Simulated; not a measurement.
Geometry optimisation, DFT PBE, scalar-relativistic, plane waves, PAW.

input.yaml

```yaml
crystal:
  lattice:
    - [7.67918, 0.0, 0.0]
    - [0.0, 7.67918, 0.0]
    - [0.0, 0.0, 18.2555]
  atoms:
    - { symbol: H, position: [0.409392, 0.0, 0.054778] }
    - { symbol: H, position: [0.090608, 0.0, 0.054778] }
    - { symbol: H, position: [0.909392, 0.0, 0.054778] }
    - { symbol: H, position: [0.590608, 0.0, 0.054778] }
    - { symbol: H, position: [0.409392, 0.5, 0.054778] }
    - { symbol: H, position: [0.090608, 0.5, 0.054778] }
    - { symbol: H, position: [0.909392, 0.5, 0.054778] }
    - { symbol: H, position: [0.590608, 0.5, 0.054778] }
    - { symbol: Si, position: [0.25, 0.0, 0.1021884] }
    - { symbol: Si, position: [0.75, 0.0, 0.1021884] }
    - { symbol: Si, position: [0.25, 0.5, 0.1021884] }
    - { symbol: Si, position: [0.75, 0.5, 0.1021884] }
    - { symbol: Si, position: [0.25, 0.25, 0.1765495] }
    - { symbol: Si, position: [0.75, 0.25, 0.1765495] }
    - { symbol: Si, position: [0.25, 0.75, 0.1765495] }
    - { symbol: Si, position: [0.75, 0.75, 0.1765495] }
    - { symbol: Si, position: [0.0, 0.25, 0.2509107] }
    - { symbol: Si, position: [0.5, 0.25, 0.2509107] }
    - { symbol: Si, position: [0.0, 0.75, 0.2509107] }
    - { symbol: Si, position: [0.5, 0.75, 0.2509107] }
    - { symbol: Si, position: [0.0, 0.0, 0.3252718] }
    - { symbol: Si, position: [0.5, 0.0, 0.3252718] }
    - { symbol: Si, position: [0.0, 0.5, 0.3252718] }
    - { symbol: Si, position: [0.5, 0.5, 0.3252718] }
    - { symbol: Si, position: [0.25, 0.0969069, 0.3974419] }
    - { symbol: Si, position: [0.75, 0.0969069, 0.3974419] }
    - { symbol: Si, position: [0.25, 0.4030931, 0.3777218] }
    - { symbol: Si, position: [0.75, 0.4030931, 0.3777218] }
    - { symbol: Si, position: [0.4885796, 0.4022589, 0.4511243] }
    - { symbol: F, position: [0.6002677, 0.5245834, 0.5033825] }
    - { symbol: F, position: [0.3768915, 0.2799345, 0.5033825] }
basis:
  ecutwfc: 420.0
kpoints:
  mp_grid: { grid: [2, 2, 1] }
hamiltonian:
  xc: pbe
  pseudopotentials: { kind: paw, paw: { folder: soft_1 } }
scf:
  occupations: { method: gaussian, width: 0.05 }
  lower_state_search: "off"
relax:
  f_tol: 0.03
  max_steps: 60
  adjacent_minimum: "off"
  constraints: [{ sites: [0, 1, 2, 3, 4, 5, 6, 7, 8, 9, 10, 11] }]
```

Command:

```bash
$ dft run input.yaml --threads 2 --pin off --max-ram 5120MiB --backend cpu --events-out ev --progress --plain --runs-dir out
```

Where does it end, and by what steps?

The run converged. Limits of this set-up: thin slab, slab without dipole correction, no dispersion correction for a molecule that may bind weakly. After 16 steps the energy has fallen by 3.607 eV; F31 moved furthest, 1.65 Å. Parted: Si24–Si29 (2.42 → 3.02 Å).

| step | energy less start (eV) | largest force component (eV/Å) | accepted |
| --- | --- | --- | --- |
| 0 | 0.0000 | 2.490 | yes |
| 1 | -1.1954 | 1.748 | yes |
| 2 | -2.0420 | 1.100 | yes |
| 3 | -2.6249 | 1.245 | yes |
| 4 | -3.0044 | 1.148 | yes |
| 5 | -3.2794 | 0.819 | yes |
| 6 | -3.4460 | 0.586 | yes |
| 7 | -3.5128 | 0.363 | yes |
| 8 | -3.5407 | 0.284 | yes |
| 9 | -3.5627 | 0.163 | yes |
| 10 | -3.5800 | 0.385 | yes |
| 11 | -3.5913 | 0.492 | yes |
| 12 | -3.5906 | 0.189 | no |
| 13 | -3.6032 | 0.135 | yes |
| 14 | -3.6061 | 0.054 | yes |
| 15 | -3.6071 | 0.045 | yes |
| 16 | -3.6073 | 0.027 | yes |

```xyz
31
Lattice="7.6792 0.0000 0.0000 0.0000 7.6792 0.0000 0.0000 0.0000 18.2555" Properties=species:S:1:pos:R:3
H 3.144 0.000 1.000
H 0.696 0.000 1.000
H 6.983 0.000 1.000
H 4.535 0.000 1.000
H 3.144 3.840 1.000
H 0.696 3.840 1.000
H 6.983 3.840 1.000
H 4.535 3.840 1.000
Si 1.920 0.000 1.865
Si 5.759 0.000 1.865
Si 1.920 3.840 1.865
Si 5.759 3.840 1.865
Si 1.921 1.923 3.155
Si 5.865 1.913 3.171
Si 1.867 5.766 3.282
Si 5.756 5.758 3.266
Si 0.075 1.998 4.633
Si 3.885 1.851 4.360
Si -0.050 5.779 4.759
Si 3.814 5.775 4.613
Si -0.278 0.089 6.084
Si 3.885 0.079 5.912
Si -0.077 3.824 6.189
Si 3.828 3.705 5.711
Si 1.816 0.865 6.638
Si 5.579 0.598 7.548
Si 2.023 3.179 7.163
Si 5.541 3.035 7.205
Si 3.812 3.726 8.726
F 3.728 5.331 8.921
F 3.753 3.110 10.214
```

Whether the end is a true minimum wasn't checked by a vibrational analysis.

Time of the run: 2.8 min on 2 threads of Arm Neoverse V1, with other jobs on the host, peak memory 1.5 GiB.
